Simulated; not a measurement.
Reaction (formal exchange of groups at a C–C bond): `CCC(Cl)Cl` + SiH₄ → `[SiH3]CC(Cl)Cl` + CH₄

Gas-phase electronic energies from the program, PBE0-D4/def2-TZVP geometries. CCSD(T)/CBS is the MP2 limit (def2-TZVPP, def2-QZVPP) plus CCSD(T) − MP2 in def2-TZVPP, frozen cores. This one scheme is used for every species. DFT in def2-TZVPP. B3LYP here is the variant with VWN-RPA as its local correlation; programs differ in this. One conformer a species, not always the lowest.

`CCC(Cl)Cl`:

Cartesian coordinates in Å:
```
C 0.491 -1.202 -0.193
C -0.040 0.148 -0.632
C -0.450 1.079 0.488
Cl 0.925 1.490 1.539
Cl -1.782 0.399 1.452
H -0.259 -1.753 0.377
H 1.380 -1.093 0.429
H 0.759 -1.799 -1.066
H -0.918 0.024 -1.273
H 0.713 0.682 -1.221
H -0.819 2.025 0.101
```

SiH₄:

Cartesian coordinates in Å:
```
Si 0.000 0.000 0.000
H -0.387 -0.748 -1.223
H -0.793 1.252 0.086
H 1.446 0.333 -0.061
H -0.265 -0.837 1.197
```

`[SiH3]CC(Cl)Cl`:

Cartesian coordinates in Å:
```
Si -0.616 0.469 -1.328
C 0.071 -0.690 0.000
C 0.619 0.017 1.210
Cl 1.296 -1.135 2.389
Cl -0.628 1.019 1.991
H -1.967 0.971 -0.979
H 0.312 1.618 -1.505
H -0.693 -0.292 -2.603
H -0.707 -1.394 0.307
H 0.881 -1.279 -0.443
H 1.432 0.695 0.960
```

CH₄:

Z-matrix (Å, degrees):
```
C
H 1 1.090
H 1 1.090 2 109.5
H 1 1.090 2 109.5 3 -120.0
H 1 1.090 2 109.5 3 120.0
```

Is it downhill or uphill in electronic energy at CCSD(T)/CBS, and by how much? (Estimate.)

Computed: Downhill: ΔE = -36.0 kJ/mol.

What do these levels give: PBE-D4, r2SCAN-D4, PBE0-D4, B3LYP-D4, ωB97X-V, B2PLYP, r2SCAN, B3LYP, HF/def2-TZVPP, CCSD(T)/def2-TZVPP, MP2/def2-QZVPP, MP2/CBS(def2)? (Best estimate.)

Computed: PBE-D4 -38.2, r2SCAN-D4 -38.8, PBE0-D4 -36.6, B3LYP-D4 -37.0, ωB97X-V -33.3, B2PLYP -35.1, r2SCAN -38.4, B3LYP -34.4, HF/def2-TZVPP -27.2, CCSD(T)/def2-TZVPP -33.5, MP2/def2-QZVPP -37.9, MP2/CBS(def2) -38.9 kJ/mol.

Largest T1 diagnostic among the species: 0.011.

In def2-TZVPP, CCSD(T) changes the Hartree–Fock value by −6.3 kJ/mol (the triples alone add −1.2 kJ/mol) and MP2 changes it by −9.3 kJ/mol.

Wall-clock times of runs on species here (5 to 11 atoms): PBE-D4/def2-TZVPP single point (4 runs), 0.3 to 3.1 s each on 2 to 4 threads; B3LYP-D4/def2-TZVPP single point (4 runs), 0.4 to 6.5 s each on 2 to 4 threads; wB97X-V/def2-TZVPP single point (4 runs), 0.75 to 10 s each on 2 to 4 threads; CCSD(T)/def2-QZVPP single point (2 runs), 4.8 to 12 s each on 2 threads; PBE0-D4/def2-TZVP relaxation (4 runs), 0.85 to 32 s each on 2 to 4 threads; CCSD(T)/def2-TZVPP single point (4 runs), 0.55 s to 3.4 min each on 2 to 4 threads. The processor was Arm Neoverse V1 (where recorded). Some hosts were shared with other jobs. The program was a development build.
